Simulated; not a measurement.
A set of 12 reactions (β-hydride elimination), with CCSD(T)/CBS values in kJ/mol:

| reaction | ΔE |
| --- | --- |
| `CO[Si](O)(Cl)Br` → `O[SiH](Cl)Br` + `C=O` | 221.4 |
| `COB(C)OC` → `CBOC` + `C=O` | 237.6 |
| `CC[Se][SiH3]` → `[SiH3][SeH]` + `C=C` | 104.1 |
| `CC[SiH2]SC` → `CS[SiH3]` + `C=C` | 143.5 |
| `CC(C)B(O)O` → `OBO` + `C=CC` | 130.2 |
| `C[O][Ga]([F])[SH]` → `[F][GaH][SH]` + `C=O` | 155.3 |
| `CO[Si](C)(F)[SeH]` → `C[SiH](F)[SeH]` + `C=O` | 219.3 |
| `C[O][AlH][S][SiH3]` → `[AlH2][S][SiH3]` + `C=O` | 241.9 |
| `C[O][In]([SH])[SH]` → `[SH][InH][SH]` + `C=O` | 130.9 |
| `CC[TeH]` → H₂Te + `C=C` | 113.3 |
| `C[CH2][MgH]` → `[MgH2]` + `C=C` | 114.1 |
| `C[O][Zn][F]` → `[F][ZnH]` + `C=O` | 120.1 |

Calculated with an electronic-structure code (gas phase, PBE0-D4/def2-TZVP geometries, no zero-point term in ΔE). CCSD(T)/CBS is the MP2 limit (def2-TZVPP, def2-QZVPP) plus CCSD(T) − MP2 in def2-TZVPP, frozen cores. This one scheme is used for every species. DFT in def2-TZVPP. B3LYP here is the variant with VWN-RPA as its local correlation; programs differ in this. def2 core potentials past Kr. For Br, Ga, In, Mg, Se, Te outer-core shells are correlated without core-valence functions, which leaves a few kJ/mol of doubt a bond. Scalar relativity is left out up to krypton. One conformer a species, not always the lowest.

Q: Give the mean, mean absolute and largest difference (level minus CCSD(T)/CBS, kJ/mol) for: PBE-D4, r2SCAN-D4, B3LYP-D4, ωB97X-V, ωB97M-V, PBE, r2SCAN, B3LYP, HF/def2-TZVPP, CCSD/def2-TZVPP, HF/def2-QZVPP, MP2/def2-QZVPP, SCS-MP2/def2-QZVPP, CCSD/CBS(def2). (Best estimate.)

A: The calculation gave: 
```json
{"level": "PBE-D4", "mean": "-2.6", "mean absolute": "7.8", "largest": "-11.9"}
{"level": "r2SCAN-D4", "mean": "4.4", "mean absolute": "5.1", "largest": "9.5"}
{"level": "B3LYP-D4", "mean": "-9.4", "mean absolute": "9.4", "largest": "-16.9"}
{"level": "ωB97X-V", "mean": "2.5", "mean absolute": "4.3", "largest": "10.7"}
{"level": "ωB97M-V", "mean": "-2.0", "mean absolute": "4.2", "largest": "-12.6"}
{"level": "PBE", "mean": "-11.4", "mean absolute": "11.8", "largest": "-22.4"}
{"level": "r2SCAN", "mean": "1.9", "mean absolute": "3.2", "largest": "5.9"}
{"level": "B3LYP", "mean": "-23.4", "mean absolute": "23.4", "largest": "-28.7"}
{"level": "HF/def2-TZVPP", "mean": "-30.4", "mean absolute": "30.4", "largest": "-40.7"}
{"level": "CCSD/def2-TZVPP", "mean": "-6.2", "mean absolute": "6.2", "largest": "-14.2"}
{"level": "HF/def2-QZVPP", "mean": "-30.1", "mean absolute": "30.1", "largest": "-40.0"}
{"level": "MP2/def2-QZVPP", "mean": "9.3", "mean absolute": "9.3", "largest": "14.1"}
{"level": "SCS-MP2/def2-QZVPP", "mean": "-3.5", "mean absolute": "4.0", "largest": "-8.1"}
{"level": "CCSD/CBS(def2)", "mean": "-0.9", "mean absolute": "1.4", "largest": "-2.9"}
```

The largest T1 diagnostic in the set is 0.018, for `[F][ZnH]` (customary mark 0.02).

CCSD(T)/CBS is a level of theory with its own doubt, and the functionals carry their triple-zeta basis error, so these figures describe this set and don't rank the functionals.

Wall-clock times of runs on species here (3 to 15 atoms): PBE-D4/def2-TZVPP single point (27 runs), 0.3 to 8.6 s each on 2 to 4 threads, plus one NVIDIA H100 GPU for 5 of the runs; B3LYP-D4/def2-TZVPP single point (27 runs), 0.35 to 22 s each on 2 to 4 threads, plus one NVIDIA H100 GPU for 5 of the runs; B97M-V/def2-TZVPP single point (20 runs), 0.9 to 49 s each on 2 to 4 threads; wB97M-V/def2-TZVPP single point (27 runs), 0.95 to 32 s each on 2 to 4 threads, plus one NVIDIA H100 GPU for 5 of the runs; MP2/def2-QZVPP single point (17 runs), 3.5 to 39 s each on 2 to 4 threads, plus one NVIDIA H100 GPU for 6 of the runs; PBE0-D4/def2-TZVP vibrational analysis (19 runs), 1.5 s to 3.9 min each on 2 to 4 threads, plus one NVIDIA H100 GPU for one of the runs. They ran on various AMD EPYC, Arm Neoverse and Intel Xeon processors (where recorded). Some hosts and some GPUs were shared with other jobs. The program was a development build.
